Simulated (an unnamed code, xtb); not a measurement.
PBE against PBE0 for Ge(OEt)4, multiplicity 1. Each level is taken at its own relaxed geometries (xtb for GFN2-xTB; the unnamed code for the rest; where no basis is named, def2-SVP; DFT functionals carry a dispersion term only where D3 is named).

The structure compared is the lowest at PBE0 among those that both levels reach and that pass the checks made (modes over 15 cm⁻¹, clear bonding, no singlet with degenerate open orbitals and, where defined, T1 under 0.022 for singlets or 0.03 for open shells and <S²> within 0.1 of the pure value). Its geometry at PBE0:

```xyz
33

C      2.9116    -1.7094     0.3608
C      1.4972    -2.2507     0.3506
O      0.6153    -1.4363    -0.4031
Ge    -0.1318     0.0047     0.2717
O     -1.4920     0.4190    -0.7595
C     -2.3578    -0.5542    -1.3165
C     -1.8622    -1.0538    -2.6564
O     -0.5352    -0.4090     1.9296
C     -0.9282     0.5695     2.8751
C     -2.4049     0.8931     2.7803
O      0.8705     1.4450     0.3488
C      1.0542     2.3057    -0.7609
C      2.1210     1.8010    -1.7102
H      2.9565    -0.7247     0.8522
H      3.2911    -1.5941    -0.6659
H      3.5834    -2.3924     0.9037
H      1.1233    -2.3687     1.3829
H      1.4755    -3.2481    -0.1195
H     -3.3427    -0.0695    -1.4277
H     -2.4997    -1.4036    -0.6227
H     -0.8964    -1.5679    -2.5402
H     -1.7308    -0.2139    -3.3558
H     -2.5833    -1.7598    -3.0975
H     -0.6925     0.1548     3.8696
H     -0.3238     1.4866     2.7551
H     -2.6511     1.3320     1.8007
H     -2.6960     1.6127     3.5614
H     -3.0089    -0.0183     2.9069
H      0.1003     2.4501    -1.2984
H      1.3468     3.2857    -0.3482
H      2.2797     2.5182    -2.5307
H      1.8337     0.8345    -2.1537
H      3.0768     1.6615    -1.1827
```
Charge 0, spin multiplicity 1.

| quantity | GFN2-xTB | PBE | PBE0 | PBE − PBE0 |
|---|---|---|---|---|
| CC[O][Ge]([O]CC)([O]CC)[O]CC (C1) above CC[O][Ge]([O]CC)([O]CC)[O]CC (C1) [another conformation or arrangement] (kcal/mol) | - | 0.1 | 0.1 | -0.1 |
| mean C–C bond (Å) | 1.520 | 1.523 | 1.514 | +0.009 |
| mean C–H bond (Å) | 1.090 | 1.111 | 1.102 | +0.009 |
| mean O–C bond (Å) | 1.420 | 1.434 | 1.417 | +0.017 |
| mean O–Ge bond (Å) | 1.750 | 1.784 | 1.757 | +0.028 |
| highest mode (cm⁻¹) | 3044 | 3077 | 3168 | -91 |
| harmonic zero-point energy (kcal/mol) | 172.17 | 171.96 | 178.16 | -6.19 |

A dash: that level gave no like point that passes the checks.

Energy differences are electronic, without zero-point terms. The ab initio and DFT runs are restricted. PBE started from a stationary point reached with GFN2-xTB; PBE0 started from a stationary point reached with GFN2-xTB. Only some starts were tried; other isomers or loose complexes may lie lower. Modes are matched by rank, not by symmetry. 

PBE0 is itself an approximate functional, so these are differences between two approximations. Differences are taken before rounding.
Bonds are judged by distance (1.2 times the sum of covalent radii, 1.32 for bridging hydrogen, 1.5 where pieces are held stiffly; atoms across a flat four-ring of two O, N, S or halogen bridges, and doubly bridged s-block atoms, are not joined).
